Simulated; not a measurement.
Reactions of `FC(F)(F)CBr`.

Gas-phase electronic energies from the program, PBE0-D4/def2-TZVP geometries. CCSD(T)/CBS adds triple-zeta CCSD(T) − MP2 to the extrapolated MP2 energy (def2 sets, frozen cores). This one scheme is used for every species, atoms too. Functionals use def2-TZVPP. No spin–orbit coupling; open shells (•) take unrestricted orbitals. Spin–orbit coupling would lower the free atoms: a little for C, F; clearly for Br. Bonds to Br, Se are less sure, by a few kJ/mol each and by 10 to 20 or more in all where they break to atoms, as the def2 sets lack core-valence functions. Scalar relativity is left out up to krypton. Each species was taken in one conformer, which may not be the lowest.

```tsv
reaction	PBE0-D4 (kcal/mol)	CCSD(T)/CBS(def2) (kcal/mol)
`FC(F)(F)CBr` → Br• + 2 C• + 3 F• + 2 H•	728.1	723.0
`FC(F)(F)CBr` → `FCBr` + `F[C]F`	78.0	74.2
`FC(F)(F)CBr` + `C[SeH]` → `C[Se]C(F)(F)F` + `CBr`	4.6	5.3
`FC(F)(F)CBr` + H₂ → `FC(F)CBr` + H–F	-10.0	-11.9
`FC(F)(F)CBr` + `CBr` → `BrCCBr` + `FC(F)F`	-0.5	-0.8
`FC(F)(F)CBr` + `C=CCS` → `C=CCSC(F)(F)F` + `CBr`	3.2	4.4
`FC(F)(F)CBr` → Br• + `[CH2]C(F)(F)F`•	73.6	76.9
`FC(F)(F)CBr` + `[CH3][AlH2]` → `[AlH2][CH2]CBr` + `FC(F)F`	2.5	2.9
`FC(F)(F)CBr` → `FC(F)(F)Br` + `[CH2]` (triplet)	110.0	112.4
`FC(F)(F)CBr` → `F[C](F)F`• + `[CH2]Br`•	95.7	101.6
```

Largest T1 diagnostic: 0.017, for `F[C]F`.

Wall times of runs on species here (2 to 13 atoms): PBE0-D4/def2-TZVPP single point (20 runs), 0.05 to 4.7 s each on 2 to 4 threads, plus one NVIDIA H100 GPU for one of the runs; PBE0-D4/def2-TZVP vibrational analysis (16 runs), 0.15 s to 3 min each on 2 to 4 threads. They ran on various AMD EPYC, Arm Neoverse and Intel Xeon processors (where recorded). Some hosts and some GPUs were shared with other jobs. The program was a development build.
